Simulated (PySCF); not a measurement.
Al(Me)2(NHiPr), SMILES [CH3][Al]([CH3])[NH]C(C)C (C5H14AlN), GFN2-xTB optimised geometry.

```
21

Al    -0.68     0.33     0.00
C     -1.87    -1.27     0.00
H     -1.81    -1.84    -0.93
H     -2.92    -0.96     0.11
H     -1.66    -1.97     0.81
C     -1.44     2.18     0.00
H     -1.06     2.78     0.83
H     -2.53     2.19     0.08
H     -1.19     2.73    -0.91
N      1.11     0.33     0.00
C      2.18    -0.64    -0.05
C      1.60    -2.03     0.20
C      2.91    -0.60    -1.39
H      1.50     1.27    -0.06
H      2.92    -0.42     0.75
H      2.38    -2.78     0.19
H      1.09    -2.04     1.16
H      0.88    -2.25    -0.58
H      3.72    -1.33    -1.42
H      2.21    -0.81    -2.20
H      3.34     0.39    -1.57
```

Density from PBE0/def2-SVP run with PySCF at that geometry.

Minimum of the electron density along straight lines between bonded atoms, close to the bond critical point (lines longer than 1.1 times the sum of covalent radii, or with two minima, are not listed):

| bond | length / Å | ρ at the minimum / e bohr⁻³ | ∇²ρ there / e bohr⁻⁵ | position (fraction from the first atom) |
|---|---|---|---|---|
| Al1–C2 | 1.997 | 0.078 | 0.30 | 0.40 |
| C2–H3 | 1.094 | 0.264 | -0.90 | 0.62 |
| C2–H4 | 1.095 | 0.265 | -0.91 | 0.62 |
| C2–H5 | 1.094 | 0.265 | -0.91 | 0.62 |
| Al1–C6 | 1.997 | 0.078 | 0.30 | 0.40 |
| C6–H7 | 1.094 | 0.264 | -0.90 | 0.62 |
| C6–H8 | 1.093 | 0.266 | -0.91 | 0.62 |
| C6–H9 | 1.094 | 0.264 | -0.90 | 0.62 |
| Al1–N10 | 1.793 | ___ | ___ | 0.42 |
| N10–C11 | 1.453 | 0.267 | -0.75 | 0.61 |
| C11–C12 | 1.522 | 0.249 | -0.58 | 0.50 |
| C11–C13 | 1.533 | 0.244 | -0.56 | 0.50 |
| N10–H14 | 1.018 | 0.328 | ___ | 0.76 |
| C11–H15 | 1.103 | 0.275 | -0.99 | 0.62 |
| C12–H16 | 1.087 | 0.276 | -1.01 | 0.62 |
| C12–H17 | 1.088 | 0.276 | -1.00 | 0.62 |
| C12–H18 | 1.088 | 0.276 | -1.00 | 0.62 |
| C13–H19 | 1.088 | 0.276 | -1.00 | 0.62 |
| C13–H20 | 1.088 | 0.276 | -1.00 | 0.62 |
| C13–H21 | 1.088 | 0.275 | -1.00 | 0.62 |

### Question
Some entries are withheld; supply them.

### Answer

- Al1–N10, ρ at the minimum / e bohr⁻³: 0.091
- Al1–N10, ∇²ρ there / e bohr⁻⁵: 0.63
- N10–H14, ∇²ρ there / e bohr⁻⁵: -1.47
